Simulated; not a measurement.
`[CH3][SnH]([CH3])[SiH3]` + `[NH2][AlH][CH2][SiH3]` → `[CH3][SnH2][CH3]` + `[NH2][Al]([SiH3])[CH2][SiH3]`  (redistribution)

Isolated molecules relaxed with PBE0-D4/def2-TZVP; ΔE leaves out vibrations. CBS: MP2 limit from def2 TZ/QZ plus the TZ coupled-cluster correction, frozen cores. def2 core potentials past Kr. For Sn outer-core shells are correlated without core-valence functions, which leaves a few kJ/mol of doubt a bond. Each species was taken in one conformer, which may not be the lowest.

```csv
species,CCSD(T)/CBS(def2) energy (Eh)
`[CH3][SnH]([CH3])[SiH3]`,-585.22777
`[NH2][AlH][CH2][SiH3]`,-628.70725
`[CH3][SnH2][CH3]`,-294.93634
`[NH2][Al]([SiH3])[CH2][SiH3]`,-918.99076
```

**Question.** Work out ΔE.

**Answer.** ΔE = (-294.93634) + (-918.99076) − (-585.22777) − (-628.70725) = 0.00792 Eh = +0.22 eV.

Largest T1 diagnostic among the species: 0.012.

Wall times of runs on species here: PBE0-D4/def2-TZVP vibrational analysis (2 runs), 62 s to 2.4 min each. They ran on 4 threads of Intel Xeon 6975P-C or virtual AMD Turin. Shared hosts; development build.
